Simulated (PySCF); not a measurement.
PySCF input (M06-2X/def2-TZVPD):

```python
from pyscf import gto, scf, dft

mol = gto.M(
    atom='''
    Cs   -0.00000000   -0.00000000   -0.69879313
    Cl    0.00000000    0.00000000    2.26080130
    ''',
    basis='def2-tzvpd',
    ecp='def2-tzvp',
    charge=1,
    spin=1,
    symmetry='C2v',
    verbose=4,
)

mf = dft.UKS(mol, xc='m062x').density_fit(auxbasis='def2-universal-jkfit')
mf.grids.level = 4
mf.conv_tol = 1e-9
mf.max_cycle = 100
mf.max_memory = 1500
mf.kernel()
if not mf.converged:
    mf = mf.newton()
    mf.kernel(mf.make_rdm1())
mf.analyze()
```

Output:

```
ECP def2-tzvp not found for  Cl
PySCF version 2.14.0

[INPUT] verbose = 4
[INPUT] num. atoms = 2
[INPUT] num. electrons = 25
[INPUT] charge = 1
[INPUT] spin (= nelec alpha-beta = 2S) = 1
[INPUT] symmetry C2v subgroup None
[INPUT] Mole.unit = angstrom
[INPUT] Symbol           X                Y                Z      unit          X                Y                Z       unit  Magmom
[INPUT]  1 Cs     0.000000000000   0.000000000000  -0.698793130000 AA    0.000000000000   0.000000000000  -1.320527633428 Bohr   0.0
[INPUT]  2 Cl     0.000000000000   0.000000000000   2.260801300000 AA    0.000000000000   0.000000000000   4.272295279061 Bohr   0.0

nuclear repulsion = 27.3564892709843
point group symmetry = Coov, use subgroup C2v
symmetry origin: [ 0.00000000e+00  0.00000000e+00 -1.31230987e-09]
symmetry axis x: [1. 0. 0.]
symmetry axis y: [0. 1. 0.]
symmetry axis z: [0. 0. 1.]
num. orbitals of irrep A1 = 35
num. orbitals of irrep A2 = 7
num. orbitals of irrep B1 = 18
num. orbitals of irrep B2 = 18
number of shells = 28
number of NR pGTOs = 115
number of NR cGTOs = 78
basis = def2-tzvpd
ecp = def2-tzvp

******** <class 'pyscf.df.df_jk.DFSymAdaptedUKS'> ********
method = DFSymAdaptedUKS
initial guess = minao
damping factor = 0
level_shift factor = 0
DIIS = <class 'pyscf.scf.diis.CDIIS'>
diis_start_cycle = 1
diis_space = 8
diis_damp = 0
SCF conv_tol = 1e-09
SCF conv_tol_grad = None
SCF max_cycles = 100
direct_scf = False
number electrons alpha = 13  beta = 12
XC library pyscf.dft.libxc version 7.1.2
    S. Lehtola, C. Steigemann, M. J. T. Oliveira, and M. A. L. Marques,  SoftwareX 7, 1–5 (2018)
XC functionals = m062x
    Y. Zhao and D. G. Truhlar,  Theor. Chem. Acc. 120, 215 (2008)
    Y. Zhao and D. G. Truhlar,  Theor. Chem. Acc. 120, 215 (2008)
radial grids:
    Treutler-Ahlrichs [JCP 102, 346 (1995); DOI:10.1063/1.469408] (M4) radial grids

becke partition: Becke, JCP 88, 2547 (1988); DOI:10.1063/1.454033
pruning grids: <function nwchem_prune>
grids dens level: 4
symmetrized grids: C2v
atomic radii adjust function: <function treutler_atomic_radii_adjust>
small_rho_cutoff = 0
Freeze 0 electrons in irreps []
    25 free electrons in irreps A1 A2 B1 B2
[...]
beta  HOMO (A1) = -0.575865819327252  LUMO (B2) = -0.364897561034276
  HOMO = -0.575865819327  LUMO = -0.364897561034  gap/eV = 5.74074
Extra cycle  E= -480.060008245719  delta_E= -4e-11  |g|= 2.44e-06  |ddm|= 1.25e-05
converged SCF energy = -480.060008245719  <S^2> = 0.75284034  2S+1 = 2.0028383
**** SCF Summaries ****
Total Energy =                        -480.060008245718677
Nuclear Repulsion Energy =              27.356489270984333
One-electron Energy =                 -718.147930332856276
Two-electron Energy =                  210.731432816153244
Two-electron Coulomb Energy =          241.920652849038419
DFT Exchange-Correlation Energy =      -31.189220032885189
HOMO-LUMO gap [eV] =                     5.740738714377228
Wave-function symmetry = B2
alpha occupancy for each irrep:     A1   A2   B1   B2
                                     7    0    3    3
beta  occupancy for each irrep:     A1   A2   B1   B2
                                     7    0    3    2
**** MO energy ****
alpha MO #1 (A1 #1), energy= -102.872760198509 occ= 1
alpha MO #2 (A1 #2), energy= -10.0293491435223 occ= 1
alpha MO #3 (B2 #1), energy= -7.76593582291452 occ= 1
alpha MO #4 (A1 #3), energy= -7.74483176836802 occ= 1
alpha MO #5 (B1 #1), energy= -7.74470040886437 occ= 1
alpha MO #6 (A1 #4), energy= -1.3144637256736 occ= 1
alpha MO #7 (A1 #5), energy= -1.12631441352347 occ= 1
alpha MO #8 (A1 #6), energy= -0.774746361520929 occ= 1
alpha MO #9 (B2 #2), energy= -0.76767727746194 occ= 1
alpha MO #10 (B1 #2), energy= -0.766567514281297 occ= 1
alpha MO #11 (B2 #3), energy= -0.64699934702425 occ= 1
alpha MO #12 (B1 #3), energy= -0.599926138021209 occ= 1
alpha MO #13 (A1 #7), energy= -0.595565844274574 occ= 1
alpha MO #14 (A1 #8), energy= -0.169032917877736 occ= 0
alpha MO #15 (A1 #9), energy= -0.115218016877382 occ= 0
alpha MO #16 (B2 #4), energy= -0.115164069843104 occ= 0
alpha MO #17 (B1 #4), energy= -0.113812587167108 occ= 0
alpha MO #18 (A2 #1), energy= -0.112575178927878 occ= 0
alpha MO #19 (A1 #10), energy= -0.112506113458723 occ= 0
alpha MO #20 (B2 #5), energy= -0.10779045526731 occ= 0
alpha MO #21 (B1 #5), energy= -0.105537403239923 occ= 0
alpha MO #22 (A1 #11), energy= -0.0890622726560548 occ= 0
alpha MO #23 (A1 #12), energy= -0.059584698763626 occ= 0
alpha MO #24 (B2 #6), energy= -0.0549448432609001 occ= 0
alpha MO #25 (B1 #6), energy= -0.0516472478604122 occ= 0
alpha MO #26 (A1 #13), energy= -0.0402926017430424 occ= 0
alpha MO #27 (A2 #2), energy= -0.0402236006649179 occ= 0
alpha MO #28 (A1 #14), energy= -0.0350484568328953 occ= 0
alpha MO #29 (B2 #7), energy= -0.0312864888136826 occ= 0
alpha MO #30 (B1 #7), energy= -0.0308437192435829 occ= 0
alpha MO #31 (A1 #15), energy= -0.0217586892514311 occ= 0
alpha MO #32 (B2 #8), energy= -0.00990235646200155 occ= 0
alpha MO #33 (A1 #16), energy= -0.00946442191143018 occ= 0
alpha MO #34 (B1 #8), energy= -0.00783825586601594 occ= 0
alpha MO #35 (A1 #17), energy= 0.0517115564562819 occ= 0
alpha MO #36 (A2 #3), energy= 0.0523164513860702 occ= 0
alpha MO #37 (A1 #18), energy= 0.0747151355773564 occ= 0
alpha MO #38 (B2 #9), energy= 0.101509705332958 occ= 0
alpha MO #39 (B1 #9), energy= 0.111588090224215 occ= 0
alpha MO #40 (A1 #19), energy= 0.117030773625491 occ= 0
alpha MO #41 (A2 #4), energy= 0.2131294199818 occ= 0
alpha MO #42 (A1 #20), energy= 0.213142597328566 occ= 0
alpha MO #43 (B2 #10), energy= 0.214012911641561 occ= 0
alpha MO #44 (B1 #10), energy= 0.214619602899923 occ= 0
alpha MO #45 (A1 #21), energy= 0.235915455154385 occ= 0
alpha MO #46 (A1 #22), energy= 0.319304866774107 occ= 0
alpha MO #47 (B2 #11), energy= 0.331619038597907 occ= 0
alpha MO #48 (B1 #11), energy= 0.338739089348524 occ= 0
alpha MO #49 (A1 #23), energy= 0.354352836528864 occ= 0
alpha MO #50 (B2 #12), energy= 0.370832059789734 occ= 0
alpha MO #51 (B1 #12), energy= 0.379083916217361 occ= 0
alpha MO #52 (A1 #24), energy= 0.439486609343412 occ= 0
alpha MO #53 (A2 #5), energy= 0.441040653664729 occ= 0
alpha MO #54 (B2 #13), energy= 0.481616980135922 occ= 0
alpha MO #55 (B1 #13), energy= 0.499235652605268 occ= 0
alpha MO #56 (A1 #25), energy= 0.502245317842895 occ= 0
alpha MO #57 (A1 #26), energy= 0.63705808860135 occ= 0
alpha MO #58 (A1 #27), energy= 0.825860331054592 occ= 0
alpha MO #59 (A1 #28), energy= 1.71866954904578 occ= 0
alpha MO #60 (A2 #6), energy= 1.72412058864793 occ= 0
alpha MO #61 (B2 #14), energy= 1.75044177424344 occ= 0
alpha MO #62 (B1 #14), energy= 1.78178787457387 occ= 0
alpha MO #63 (A1 #29), energy= 1.78501698092933 occ= 0
alpha MO #64 (B2 #15), energy= 1.87257172245765 occ= 0
alpha MO #65 (B1 #15), energy= 1.87968020545448 occ= 0
alpha MO #66 (A1 #30), energy= 1.88320032654559 occ= 0
alpha MO #67 (A2 #7), energy= 1.89207289122775 occ= 0
alpha MO #68 (B2 #16), energy= 1.89597822227544 occ= 0
alpha MO #69 (B1 #16), energy= 1.92413613320482 occ= 0
alpha MO #70 (A1 #31), energy= 1.93942614205434 occ= 0
alpha MO #71 (B2 #17), energy= 2.07512611590504 occ= 0
alpha MO #72 (B1 #17), energy= 2.11649568660136 occ= 0
alpha MO #73 (A1 #32), energy= 2.2134696713378 occ= 0
alpha MO #74 (B2 #18), energy= 10.5815193672601 occ= 0
alpha MO #75 (B1 #18), energy= 10.6259455008569 occ= 0
alpha MO #76 (A1 #33), energy= 10.6999174881714 occ= 0
alpha MO #77 (A1 #34), energy= 19.6423649047423 occ= 0
alpha MO #78 (A1 #35), energy= 24.6447945852068 occ= 0
beta  MO #1 (A1 #1), energy= -102.861284554948 occ= 1
beta  MO #2 (A1 #2), energy= -10.0263624854269 occ= 1
beta  MO #3 (A1 #3), energy= -7.74135205345323 occ= 1
beta  MO #4 (B1 #1), energy= -7.74112964131363 occ= 1
beta  MO #5 (B2 #1), energy= -7.73627897371878 occ= 1
beta  MO #6 (A1 #4), energy= -1.31426592045622 occ= 1
beta  MO #7 (A1 #5), energy= -1.06089912833386 occ= 1
beta  MO #8 (A1 #6), energy= -0.772883245733897 occ= 1
beta  MO #9 (B2 #2), energy= -0.767016059158591 occ= 1
beta  MO #10 (B1 #2), energy= -0.76650023599464 occ= 1
beta  MO #11 (B1 #3), energy= -0.579224247244278 occ= 1
beta  MO #12 (A1 #7), energy= -0.575865819327252 occ= 1
beta  MO #13 (B2 #3), energy= -0.364897561034276 occ= 0
beta  MO #14 (A1 #8), energy= -0.171232374993881 occ= 0
beta  MO #15 (A1 #9), energy= -0.119355429119259 occ= 0
beta  MO #16 (B2 #4), energy= -0.114604664793072 occ= 0
beta  MO #17 (B1 #4), energy= -0.114041643161023 occ= 0
beta  MO #18 (A2 #1), energy= -0.113359130530798 occ= 0
beta  MO #19 (A1 #10), energy= -0.112952446980951 occ= 0
beta  MO #20 (B2 #5), energy= -0.107235189746852 occ= 0
beta  MO #21 (B1 #5), energy= -0.105737866878986 occ= 0
beta  MO #22 (A1 #11), energy= -0.0929634533845683 occ= 0
beta  MO #23 (A1 #12), energy= -0.0588248332645187 occ= 0
beta  MO #24 (B1 #6), energy= -0.0533451955820947 occ= 0
[...]
```

This state (charge 1, doublet) is run at the relaxed geometry of the species with charge 0 and multiplicity 1.
